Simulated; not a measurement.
Excited configurations of the seaborgium ion Sg3+: one electron is placed in a higher orbital outside [Rn] 5f14 6d2. The ground configuration is [Rn] 5f14 6d3. Calculated with a radial shooting solver on a logarithmic mesh with Libxc functionals: scalar-relativistic Kohn-Sham, PBEsol, spin-polarised, spherical densities, point nucleus; open shells are filled with parallel spins first (spin-orbit coupling, left out, can overturn this in heavy ions). Excitation = E - E(ground); binding = E(ion) - E, where the ion is the core of charge +4; n* = 4/sqrt(2 binding) in atomic units, and the quantum defect is n - n*.

| outer orbital | excitation (eV) | binding (eV) | n* | quantum defect | eigenvalue (eV) | <r> (bohr) |
|---|---|---|---|---|---|---|
| 7s | -0.552 | 36.006 | 2.459 | 4.541 | -31.900 | 2.492 |
| 7p | 10.058 | 25.396 | 2.928 | 4.072 | -22.355 | 3.185 |
| 7d | 19.114 | 16.340 | 3.650 | 3.350 | -14.370 | 4.497 |
| 7f | 25.729 | 9.725 | 4.731 | 2.269 | -8.480 | 7.137 |

Estimate the row for 6f.

Answer. excitation (eV) 20.550; binding (eV) 14.904; n* 3.822; quantum defect 2.178; eigenvalue (eV) -12.419; <r> (bohr) 3.939. The Delta-SCF ionisation energy is 35.454 eV (NIST Atomic Spectra Database: 35.5 eV, semi-empirical). Self-interaction in the functional shifts the binding energies and quantum defects, so they are the method's values and not measured ones. Open shells are spherical and high-spin; term and fine-structure splittings are not resolved. Spin-orbit splitting is averaged out at the scalar-relativistic level. A negative excitation energy means that this level of theory puts the configuration below the NIST ground configuration.

Cost: 7 timed runs behind this needed 0.44 to 0.5 s of wall time each (median 0.45 s), on one thread (processor not recorded).
